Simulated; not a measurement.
The numbers below are computed, except where a source is named.
Problem. The mean radii <r> (bohr) of the occupied orbitals of an atom or ion are listed with their occupations. Code: a radial shooting solver on a logarithmic mesh with Libxc functionals. Model: scalar-relativistic Kohn-Sham, BLYP, spin-polarised, spherical densities, finite nucleus; Fermi nuclear charge, rms radius of each element as measured or else 0.836 A^(1/3) + 0.57 fm.

| orbital | occ. | <r> |
|---|---|---|
| 1s up | 1 | 0.01344 |
| 1s down | 1 | 0.01344 |
| 2s up | 1 | 0.05638 |
| 2s down | 1 | 0.05637 |
| 2p up | 3 | 0.05266 |
| 2p down | 3 | 0.05265 |
| 3s up | 1 | 0.1442 |
| 3s down | 1 | 0.1441 |
| 3p up | 3 | 0.1480 |
| 3p down | 3 | 0.1479 |
| 3d up | 5 | 0.1343 |
| 3d down | 5 | 0.1342 |
| 4s up | 1 | 0.2915 |
| 4s down | 1 | 0.2916 |
| 4p up | 3 | 0.3062 |
| 4p down | 3 | 0.3064 |
| 4d up | 5 | 0.3045 |

Name the element and its charge. Open shells, if any, are filled with parallel spins first.

Solution. Z = 93, neptunium, charge +52: Np52+ in [Kr] 4d5. The 1s radius gives Z: for a bare nucleus <r> = (2 gamma + 1)/(2Z) with gamma = sqrt(1 - (Z/c)^2), 0.01327 bohr for Z = 93, and screening makes it slightly larger (0.01344 here). The occupations add up to 41, and the charge is Z minus that.

Time and hardware: the calculation behind this took 0.23 s on one thread (processor not recorded).
